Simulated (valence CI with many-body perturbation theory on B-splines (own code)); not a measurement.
# Valence orbitals of Rg IX

Level of theory: valence CI with perturbative core correlation (CI+MBPT): three valence electrons over a frozen Dirac-Fock core [Rn] 5f14, a basis of 9 s, 9 p, 10 d, 8 f, 5 g, 3 h, 1 i functions for each j, with the one-electron correlation potential Σ1 (screened to all orders), the two-electron term Σ2, the three-electron term Σ3, Breit, model QED; selected single and double excitations, second order for the rest, scaled by the run's own slope (own B-spline code, finite nucleus).

No measured spectrum was set against this ion. As an estimate, terms of the open shell hold to 2 to 4 % of their energy, and close levels can change places; different configurations can be misplaced against each other by 1,000 to 8,000 cm⁻¹. Core correlation moves these levels by up to 16000 cm⁻¹, and in measured spectra 5 to 20 % of such shifts remained as error; rates that hang on mixing are uncertain with them. The list stops below the first excitations out of the core. The start configuration was taken from a lighter ion of the sequence.

These are the spectroscopic orbitals of the CI (the correlating ones are not listed), shaped by the core and the other valence electrons. h is the expectation value of the core's Dirac-Fock operator, without the valence repulsion; Σ1 is computed up to l = 3 at one energy for each symmetry, that of its lowest orbital but kept below the first core excitation, so for empty shells it is not the orbital's own correlation shift; Breit and QED include the response of the core.

```
Orbital  h (hartree)  Σ1 (cm⁻¹)  Breit (cm⁻¹)  QED (cm⁻¹)  ⟨r⟩ (bohr)
  7s1/2       -4.707     -13865           849         841       1.903
  8s1/2      -2.7964      -4068           343         326       3.262
  9s1/2      -1.8729      -1936           182         175       4.899
  7p1/2      -4.1853     -12896          1241         117       2.079
  8p1/2      -2.5519      -4106           528        50.2       3.507
  9p1/2      -1.7363      -2025           283        28.0       5.221
  7p3/2      -3.7071      -7767           364         114       2.374
  8p3/2      -2.3244      -2874           168        52.8       3.869
  9p3/2      -1.6083      -1507           124        30.6       5.652
  6d3/2      -5.4063     -16194           596        -240       1.417
  7d3/2      -2.9949      -4274           227       -51.4       2.812
  8d3/2      -1.9656      -1961           121       -24.8       4.442
  6d5/2       -5.238     -13590           168        -146       1.476
  7d5/2      -2.9254      -4026          95.0       -27.5       2.888
  8d5/2       -1.929      -1903          56.9       -13.0       4.534
  6f5/2      -3.3811     -12049         -86.9       -85.0       2.147
  7f5/2      -2.1566      -4321         -34.5       -40.9       3.758
  6f7/2      -3.3596     -10805          -176       -69.6       2.167
  7f7/2      -2.1439      -3896         -79.1       -32.7       3.786
  5g7/2      -2.5474                     -132       -27.3       2.590
  5g9/2      -2.5526                     -141       -26.9       2.581
```

Among the shells of the start configuration 6d3, Σ1 is largest in size for 6d3/2, where it is 1.4 % of h.

Lowest root of each symmetry, sizes in configuration state functions:

| J | Parity | Roots | Reference | Variational | Second order | Change by selected CI (cm⁻¹) | Change by second order (cm⁻¹) |
| --- | --- | --- | --- | --- | --- | --- | --- |
| 1/2 | even | 5 | 44 | 5794 | 26833 | -3242 | -4 |
| 3/2 | even | 10 | 73 | 10076 | 56247 | -3048 | -3 |
| 5/2 | even | 10 | 80 | 11831 | 76091 | -2253 | -2 |
| 7/2 | even | 6 | 64 | 10847 | 66464 | -3067 | -4 |
| 9/2 | even | 5 | 47 | 9381 | 59090 | -3574 | -5 |
| 11/2 | even | 1 | 25 | 5139 | 34257 | -4150 | -8 |
| 1/2 | odd | 4 | 37 | 6576 | 29036 | -3757 | -4 |
| 3/2 | odd | 6 | 63 | 10951 | 51949 | -2978 | -4 |
| 5/2 | odd | 6 | 69 | 12957 | 67063 | -2205 | -3 |
| 7/2 | odd | 4 | 62 | 11417 | 70406 | -2340 | -5 |
| 9/2 | odd | 3 | 44 | 10189 | 66753 | -3390 | -7 |

The calculation behind this needed 2.9 min of wall time on one thread of Intel Xeon at 2.3 GHz. The host was shared with other jobs.
